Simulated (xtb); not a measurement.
H3AlO3, singlet, geometry from GFN2-xTB (such geometries of metal compounds can be far from the true shape), atoms displaced at random by about 0.06 Å a coordinate; GFN2-xTB (xtb).

This input is right and runs as meant.

xtb was given this input:
```
$ xtb mol.xyz --gfn 2 --chrg 0 --uhf 0 --opt --json

# file mol.xyz
7

Al    -0.12281393     0.02914537    -0.03812836
O     -0.96722849    -1.19416854     0.02587167
H     -1.95959115    -1.37601698    -0.28259744
O     -0.41319748     1.26826687    -0.92719960
H      0.01136825     2.18688416    -1.09163367
O      1.41362526    -0.02556204     0.85148332
H      1.80375516    -0.61722825     1.49721338
```

It converges to -14.97241 Eh.

Edit:
```diff
-$ xtb mol.xyz --gfn 2 --chrg 0 --uhf 0 --opt --json
+$ xtb mol.xyz --gfn 2 --chrg 0 --uhf 0 --opt --charge=0 --json
```

Question: What happens when this is run?

Answer: An option is misspelt. The program ignores the option; the run is otherwise unchanged.

Edit:
```diff
-$ xtb mol.xyz --gfn 2 --chrg 0 --uhf 0 --opt --json
+$ xtb mol.xyz --gfn 3 --chrg 0 --uhf 0 --opt --json
```

Question: Predict the outcome of the edited job.

Answer: --gfn 3 names no method. The program accepts it and gives the same energy as the correct input, -14.97241 Eh, so here the slip does no harm.

Edit:
```diff
-$ xtb mol.xyz --gfn 2 --chrg 0 --uhf 0 --opt --json
+$ xtb mol.xyz --gfn 2 --chrg 0 --uhf 0 --opt --iterations 3 --json
```

Question: What happens when this is run?

Answer: --iterations 3 is too few SCF cycles. The run doesn't converge: `-1- scf: Self consistent charge iterator did not converge`.
